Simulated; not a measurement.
Species: Os3+. Configuration: [Xe] 4f14 5d4 5f1 (not the ground configuration).

Calculated with a radial shooting solver on a logarithmic mesh with Libxc functionals: scalar-relativistic Kohn-Sham, exchange-only PBE, spin-polarised, spherical densities, finite nucleus; open shells are filled with parallel spins first (spin-orbit coupling, left out, can overturn this in heavy ions); Fermi nuclear charge, rms radius 5.4126 fm.

Energy parts (eV):
part                   energy
total              -469218.19
kinetic             519981.33
electron-nucleus  -1160221.45
Hartree             180071.46
exchange             -9049.54

Orbitals (lengths in bohr, moments of r in powers of bohr):
1s up: occ. 1; eigenvalue (eV) -73884.49; <r^2> 0.0004336; <r^4> 5.124e-07
1s down: occ. 1; eigenvalue (eV) -73884.50; <r^2> 0.0004336; <r^4> 5.124e-07
2s up: occ. 1; eigenvalue (eV) -12899.19; <r^2> 0.006643; <r^4> 0.00007627
2s down: occ. 1; eigenvalue (eV) -12898.92; <r^2> 0.006643; <r^4> 0.00007627
2p up: occ. 3; eigenvalue (eV) -11240.00; <r^2> 0.005532; <r^4> 0.00006063
2p down: occ. 3; eigenvalue (eV) -11239.78; <r^2> 0.005532; <r^4> 0.00006062
3s up: occ. 1; eigenvalue (eV) -3029.672; <r^2> 0.04300; <r^4> 0.002784
3s down: occ. 1; eigenvalue (eV) -3029.581; <r^2> 0.04300; <r^4> 0.002784
3p up: occ. 3; eigenvalue (eV) -2542.279; <r^2> 0.04388; <r^4> 0.003018
3p down: occ. 3; eigenvalue (eV) -2542.176; <r^2> 0.04388; <r^4> 0.003018
3d up: occ. 5; eigenvalue (eV) -1997.000; <r^2> 0.03637; <r^4> 0.002326
3d down: occ. 5; eigenvalue (eV) -1996.810; <r^2> 0.03637; <r^4> 0.002326
4s up: occ. 1; eigenvalue (eV) -667.9997; <r^2> 0.2105; <r^4> 0.06418
4s down: occ. 1; eigenvalue (eV) -667.7371; <r^2> 0.2105; <r^4> 0.06417
4p up: occ. 3; eigenvalue (eV) -508.0743; <r^2> 0.2400; <r^4> 0.08566
4p down: occ. 3; eigenvalue (eV) -507.8290; <r^2> 0.2400; <r^4> 0.08556
4d up: occ. 5; eigenvalue (eV) -309.3346; <r^2> 0.2769; <r^4> 0.1230
4d down: occ. 5; eigenvalue (eV) -309.0418; <r^2> 0.2765; <r^4> 0.1224
4f up: occ. 7; eigenvalue (eV) -88.5429; <r^2> 0.3826; <r^4> 0.3211
4f down: occ. 7; eigenvalue (eV) -88.0027; <r^2> 0.3758; <r^4> 0.3046
5s up: occ. 1; eigenvalue (eV) -128.5533; <r^2> 1.129; <r^4> 1.851
5s down: occ. 1; eigenvalue (eV) -126.0241; <r^2> 1.110; <r^4> 1.789
5p up: occ. 3; eigenvalue (eV) -87.6394; <r^2> 1.505; <r^4> 3.389
5p down: occ. 3; eigenvalue (eV) -84.3664; <r^2> 1.479; <r^4> 3.281
5d up: occ. 4; eigenvalue (eV) -40.7074; <r^2> 2.800; <r^4> 12.79
5d down: occ. 0; eigenvalue (eV) -36.6878; <r^2> 2.812; <r^4> 13.08
5f up: occ. 1; eigenvalue (eV) -12.4516; <r^2> 15.85; <r^4> 408.4

The highest occupied level is 5f up at -12.452 eV. The configuration is held as typed, so some empty levels lie below it. Spin moment in Bohr magnetons: 5. The spin density at the nucleus is -28.41 e/bohr^3 (1s -0.15, 2s -2.21, 3s 0.08, 4s 2.45, 5s -28.59). The density falls to 0.001 e/bohr^3 at r = 4.29 bohr.

The run behind this took 0.28 s on one thread (processor not recorded).
